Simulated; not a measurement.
The sulfur ion S12+, 4 electrons, occupied as [He] 2s2.

All-electron calculation, scalar-relativistic Kohn-Sham, PBE, spin-polarised, spherical densities, finite nucleus; Fermi nuclear charge, rms radius 3.2611 fm. Program: a radial shooting solver on a logarithmic mesh with Libxc functionals.

Energy parts (eV):
total: -8073.578
kinetic: 8122.136
electron-nucleus: -16838.238
Hartree: 984.365
exchange-correlation: -341.841

Orbitals (lengths in bohr, moments of r in powers of bohr; r(90%) holds 90 % of the orbital's charge):
orbital,occ.,eigenvalue (eV),r(90%)
1s,2,-2965.125,0.171
2s,2,-626.6706,0.631

The highest occupied level is 2s at -626.67 eV. The electron density at the nucleus is 3041 e/bohr^3 (large components only). For comparison, the ionisation energy in NIST's Atomic Spectra Database is 652.0 eV (semi-empirical). In exact Kohn-Sham theory the highest level is minus the ionisation energy, but local and semilocal functionals leave it too shallow, through self-interaction and a potential that decays too fast; potentials with the right tail come closer. The density falls to 0.001 e/bohr^3 at r = 1.14 bohr. Summed over all electrons, <r^2> = 0.4230 bohr^2, which gives a Langevin (diamagnetic) susceptibility term of -0.335 x 10^-6 cm^3/mol.

The calculation behind this took 0.08 s of wall time on one thread (processor not recorded).
